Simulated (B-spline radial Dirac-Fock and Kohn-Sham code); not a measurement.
Radiative decay of the K hole in Pa⁵⁺

System: the Pa⁵⁺ ion in the configuration [Xe] 4f14 5d10 6s2 6p6, inside a Watson sphere of charge -5 and radius 3 Å (a model of the Madelung potential; inside it an electron's potential energy is raised by 24.0 eV).

Input file task.json (cfg lists n, l and occupation; rrms is the nuclear radius in fm):

```json
{"items": [{
  "Z": 91,
  "q": 5,
  "cfg": [[1, 0, 2], [2, 0, 2], [2, 1, 6], [3, 0, 2], [3, 1, 6], [3, 2, 10], [4, 0, 2], [4, 1, 6], [4, 2, 10], [4, 3, 14], [5, 0, 2], [5, 1, 6], [5, 2, 10], [6, 0, 2], [6, 1, 6]],
  "A": 231,
  "rrms": 5.6995,
  "watson": [-5, 3.0],
  "do": ["binding", "quiet", "decay"],
  "holes": ["K", "L1", "L2", "L3", "M1", "M2", "M3", "M4", "M5", "N1", "N2", "N3", "N4", "N5", "N6", "N7"]
}]}
```

Run with: `python xray_run.py task.json out`

The computed values come from a radial B-spline solver: a relativistic independent-particle model: LDA orbitals of the hole state, radiative multipoles to third order, Auger rates from the Coulomb interaction with a continuum orbital, Dirac-Fock energies.

```
        line  multipole  energy (eV)  width (meV)  share (%)
        K-L1         M1      91478.5         91.9      0.106
  Kα2 (K-L2)         E1      92279.7        25900       29.8
  Kα1 (K-L3)         E1      95862.2        41800       48.0
        K-M1         M1     107219.7         29.4     0.0338
  Kβ3 (K-M2)         E1     107580.9         4730       5.44
  Kβ1 (K-M3)         E1     108411.3         9330       10.7
Kβ5'' (K-M4)         E2     108981.7          164      0.189
 Kβ5' (K-M5)         E2     109148.8          189      0.217
Kβ2'' (K-N2)         E1     111363.1         1180       1.35
 Kβ2' (K-N3)         E1     111580.3         2400       2.76
        K-N4         E2     111840.7         47.8     0.0550
        K-N5         E2     111880.8         55.1     0.0634
        K-O2         E1     112345.5          281      0.323
        K-O3         E1     112395.9          573      0.658
        K-P2         E1     112574.5         59.2     0.0681
        K-P3         E1     112584.8          121      0.139
```

The listed lines hold 100.0 % of the radiative rate. The radiative width is 87.0 eV in the length form and 89.0 eV in the velocity form; the two differ because the transition energies are not eigenvalue differences of the potential that gave the orbitals. Kα2/Kα1 is 0.620 and Kβ/Kα is 0.283.
